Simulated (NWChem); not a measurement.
Molecule: B₂H₆; SMILES of its parts B.B

```xyz
8

B      0.0000     0.8845     0.0000
B      0.0000    -0.8845     0.0000
H      0.0000     0.0000     0.9758
H      1.0409     1.4628     0.0000
H     -1.0409     1.4628     0.0000
H      0.0000     0.0000    -0.9758
H      1.0409    -1.4628     0.0000
H     -1.0409    -1.4628     0.0000
```
Atoms are numbered in this order, from 1.

Structure relaxed at the B3LYP/6-31G* (spherical d) level.

Symmetry labels are those of D2h in the frame above (b1 and b2, or b-type labels, depend on it).

Question: List the 4 lowest vertical singlet excitations from B3LYP/6-31+G* (spherical d), TDA (NWChem).

Answer: 
```tsv
state	energy (eV)	oscillator strength	symmetry	leading excitation (squared amplitude)
S1	6.62	0.000	b2g	HOMO → LUMO (0.99)
S2	7.82	0.000	b3g	HOMO−1 → LUMO (0.99)
S3	8.13	0.000	au	HOMO−2 → LUMO (0.99)
S4	8.44	0.000	b1g	HOMO → LUMO+1 (0.99)
```
